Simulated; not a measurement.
**Molecular dynamics of H₈NPSSi**

The input (input.yaml):

```yaml
crystal:
  periodic: [false, false, false]
  atoms:
    - { symbol: Si, position_ang: [-0.4018, -0.602, -0.1763] }
    - { symbol: S, position_ang: [0.6255, 0.5828, 1.8005] }
    - { symbol: H, position_ang: [-1.6206, 0.1908, -0.2773] }
    - { symbol: H, position_ang: [0.7965, -1.1648, -0.7899] }
    - { symbol: "N", position_ang: [-1.0628, -2.0491, 0.4781] }
    - { symbol: H, position_ang: [0.7728, 1.59, 0.3191] }
    - { symbol: P, position_ang: [0.3882, 1.4678, -1.4496] }
    - { symbol: H, position_ang: [1.85, 0.138, 1.5657] }
    - { symbol: H, position_ang: [-1.9048, -2.0552, 1.0333] }
    - { symbol: H, position_ang: [-0.5085, -2.8673, 0.6783] }
    - { symbol: H, position_ang: [1.5045, 2.1992, -1.8048] }
    - { symbol: H, position_ang: [-0.4391, 2.5699, -1.3769] }
magnetization:
  spin_polarized: true
basis:
  gaussian: { orbitals: STO-3G }
hamiltonian:
  xc: pbe0
  dispersion: d4
md:
  timestep: 0.5
  n_steps: 150
  ensemble: nve
  temperature: 600.0
  initial_velocities: maxwell_boltzmann
  seed: 257776
```

Launched with:

```bash
$ dft run input.yaml --threads 1 --pin off --max-ram 2048MiB --backend cpu --events-out ev --progress --plain --runs-dir out
```

It starts from a rough guess of a transition structure, not a stationary point.

Output, in part (step lines, the closing report, with atoms numbered from 0):

```
md step     0: t =     0.00 fs  T =   600.0 K  F+E_penalty+E_count = -29270.83639456 eV  E_kin = 0.775560 eV  conserved = -29270.06083456 eV  (23 SCF iters)
[... lines left out ...]
Total energy: -29272.78478799 eV, -1075.7549991525 hartree
Atom 0 at    -0.649655    -1.072348     0.282097 Å, force     1.605924     0.067780    -0.704725 eV/Å
Atom 1 at     0.479939     0.280060     1.544802 Å, force    -0.012966    -0.547151     0.090728 eV/Å
Atom 2 at    -1.789804    -0.412334    -0.287185 Å, force    -0.352128     0.110529     0.165377 eV/Å
Atom 3 at     0.292670    -1.279537    -0.844086 Å, force    -0.555547    -0.109080     0.443577 eV/Å
Atom 4 at    -1.040465    -2.588756     1.026954 Å, force     0.781027     1.333412    -0.585616 eV/Å
Atom 5 at     1.855283     3.083613    -2.798745 Å, force    -2.841482    -1.253517     2.868993 eV/Å
Atom 6 at     0.705931     2.525062    -1.764671 Å, force     3.125270     1.922978    -2.479163 eV/Å
Atom 7 at     1.655015    -0.446188     1.609649 Å, force    -0.929860     0.213382    -0.307850 eV/Å
Atom 8 at    -1.978463    -3.024510     0.973929 Å, force     0.680066    -0.038890     0.790471 eV/Å
Atom 9 at    -0.342092    -2.802351     1.763050 Å, force    -1.212679    -1.024538     0.102923 eV/Å
Atom 10 at     1.641788     1.775368    -1.039441 Å, force     0.267826     0.155064     0.242387 eV/Å
Atom 11 at     0.578210     1.451745    -2.614262 Å, force    -0.555451    -0.829970    -0.627103 eV/Å
Dipole moment:    -0.042986    -0.359850     0.060254 e Å
```

The steps, from the saved trajectory:

| time (fs) | T (K) | potential energy less start (eV) | conserved less start (meV/atom) |
| --- | --- | --- | --- |
| 0.0 | 600 | 0.000 | 0.00 |
| 2.5 | 864 | -0.342 | -0.04 |
| 5.0 | 1200 | -0.784 | -0.69 |
| 7.5 | 704 | -0.127 | 0.62 |
| 10.0 | 1516 | -1.194 | -0.80 |
| 12.5 | 1113 | -0.662 | 0.06 |
| 15.0 | 1118 | -0.670 | 0.01 |
| 17.5 | 1677 | -1.397 | -0.46 |
| 20.0 | 1243 | -0.827 | 0.33 |
| 22.5 | 1882 | -1.670 | -1.10 |
| 25.0 | 1586 | -1.275 | -0.06 |
| 27.5 | 1397 | -1.029 | 0.04 |
| 30.0 | 1821 | -1.585 | -0.58 |
| 32.5 | 1301 | -0.900 | 0.51 |
| 35.0 | 2036 | -1.869 | -1.08 |
| 37.5 | 1760 | -1.499 | 0.02 |
| 40.0 | 1813 | -1.567 | 0.06 |
| 42.5 | 2515 | -2.483 | -0.69 |
| 45.0 | 2041 | -1.857 | 0.50 |
| 47.5 | 2454 | -2.408 | -0.99 |
| 50.0 | 1875 | -1.647 | 0.06 |
| 52.5 | 1770 | -1.513 | -0.03 |
| 55.0 | 2141 | -1.998 | -0.56 |
| 57.5 | 1678 | -1.387 | 0.48 |
| 60.0 | 2245 | -2.138 | -0.91 |
| 62.5 | 1840 | -1.604 | -0.09 |
| 65.0 | 1618 | -1.315 | 0.06 |
| 67.5 | 2090 | -1.932 | -0.49 |
| 70.0 | 2015 | -1.826 | 0.28 |
| 72.5 | 2447 | -2.396 | -0.67 |
| 75.0 | 2106 | -1.948 | -0.17 |

The run went to its last step. The conserved energy stayed within 1.1 meV per atom of its start (net change -0.17 meV per atom), so the integration is sound. The system heated up, since it started high on the potential surface and ran downhill. A run of 0.075 ps of so small a system gives no equilibrium averages. The orbitals stay closed-shell, which can raise the energy where a bond breaks towards radicals; this wasn't checked here. Limits of this set-up: minimal basis.

The step under study would form Si1–P7, S2–H6 and break Si1–S2, H6–P7. These pairs go: Si1–P7 2.56 → 4.36 Å, S2–H6 1.80 → 5.35 Å, Si1–S2 2.52 → 2.17 Å, H6–P7 1.81 → 1.64 Å. In the last frame they stand as before the step (other bonds may differ from the relaxed reactants and products). It ends as H3P + H5NSSi. Pairs count as bonded within 1.25 times the sum of covalent radii (0.12 Å more for H–H).

Last frame:

```xyz
12
Properties=species:S:1:pos:R:3
Si -0.650 -1.072 0.282
S 0.480 0.280 1.545
H -1.790 -0.412 -0.287
H 0.293 -1.280 -0.844
N -1.040 -2.589 1.027
H 1.855 3.084 -2.799
P 0.706 2.525 -1.765
H 1.655 -0.446 1.610
H -1.978 -3.025 0.974
H -0.342 -2.802 1.763
H 1.642 1.775 -1.039
H 0.578 1.452 -2.614
```

The run took 8.9 min on 1 thread of Arm Neoverse V1 (shared host), peak memory 0.15 GiB.
